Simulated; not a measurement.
Mean bond length (Å) of eight silicon and germanium compounds: PBE-D3(BJ) beside PBE0-D3(BJ), computed with an electronic-structure code for isolated molecules in the bases named; differences from unrounded values. The eight are the first of their class met in an unordered collection, after screening for sound electronic states; none was chosen by its value. Each level has its own optimised geometry.

| molecule | basis | PBE0-D3(BJ) | PBE-D3(BJ) | difference |
|---|---|---|---|---|
| C₂H₃ClF₂Si, SMILES F/C=C(/F)[SiH2]Cl | def2-SVP | 1.502 | 1.514 | 0.012 |
| CH₅FO₂Si, SMILES CO[SiH](O)F | def2-SVP | 1.339 | 1.352 | 0.013 |
| BrClH4N2Si, SMILES Cl[Si](Br)(N)N | def2-SVP | 1.471 | 1.484 | 0.013 |
| C3H9FSi, SMILES [SiH2](F)CCC | def2-SVP | 1.328 | 1.338 | 0.010 |
| Si(Cl)2(F)(OSiH3) (Cl2FH3OSi2), SMILES Cl[Si](F)(Cl)O[SiH3] | def2-SVP | 1.678 | 1.693 | 0.015 |
| C₂H₈O₂Si, SMILES [SiH2](OC)CO | def2-SVP | 1.321 | 1.333 | 0.012 |
| C3H6O2Si, SMILES C(=C=C)[SiH](O)O | def2-SVP | 1.318 | 1.330 | 0.011 |
| CH4ClNOSi2, SMILES Cl[Si@H]1N=CO[SiH2]1 | def2-SVP | 1.607 | 1.621 | 0.013 |

PBE-D3(BJ) lies below PBE0-D3(BJ) in 0 and above it in 8 of the eight; the mean signed difference is 0.012 and the largest 0.015 Å.
